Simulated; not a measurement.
Reactions of C$_{2}$H$_{9}$NSn (`CC[NH][SnH3]`).

Calculated with an electronic-structure code (gas phase, PBE0-D4/def2-TZVP geometries, no zero-point term in ΔE). CBS: MP2 limit from def2 TZ/QZ plus the TZ coupled-cluster correction, frozen cores. This one scheme is used for every species, atoms too. DFT in def2-TZVPP. No spin–orbit coupling; open shells (•) take unrestricted orbitals. Spin–orbit coupling would lower the free atoms: a little for C; strongly for Sn. def2 core potentials past Kr. Bonds to Sn are less sure, by a few kJ/mol each and by 10 to 20 or more in all where they break to atoms, as the def2 sets lack core-valence functions. Each species was taken in one conformer, which may not be the lowest.

```
                                                                                   reaction  revPBE-D4 (kJ/mol)  B2PLYP (kJ/mol)  ωB97M-V (kJ/mol)  CCSD(T)/def2-SVP (kJ/mol)  CCSD(T)/CBS(def2) (kJ/mol)
                                                    `CC[NH][SnH3]` → 2 C• + 9 H• + N• + Sn•                4234             4229              4289                       4048                        4296
                                 `CC[NH][SnH3]` + `OC(F)(F)F` → `FC(F)(F)[O][SnH3]` + `CCN`                 -50              -54               -55                        -53                         -51
`CC[NH][SnH3]` + `[CH3][Sn]([OH])([Cl])[Cl]` → `CC[O][Sn]([CH3])([Cl])[Cl]` + `[NH2][SnH3]`                   8                8                 5                          4                           7
                                             `CC[NH][SnH3]` + `BN` → `BNCC` + `[NH2][SnH3]`                 -11              -12               -12                         -9                         -10
                                             `CC[NH][SnH3]` + `OCF` → `FC[O][SnH3]` + `CCN`                 -33              -36               -36                        -37                         -33
```

Largest T1 diagnostic: 0.013, for `FC[O][SnH3]`.

Wall times of runs on species here (6 to 15 atoms): revPBE-D4/def2-TZVPP single point (11 runs), 0.55 to 2.7 s each on 2 to 4 threads, plus one NVIDIA H100 GPU for one of the runs; PBE0-D4/def2-TZVP vibrational analysis (11 runs), 9 s to 3.5 min each on 2 to 4 threads, plus one NVIDIA H100 GPU for one of the runs. They ran on Arm Neoverse V1 or Arm Neoverse V2 (where recorded). Some hosts and some GPUs were shared, and the program was a development build.
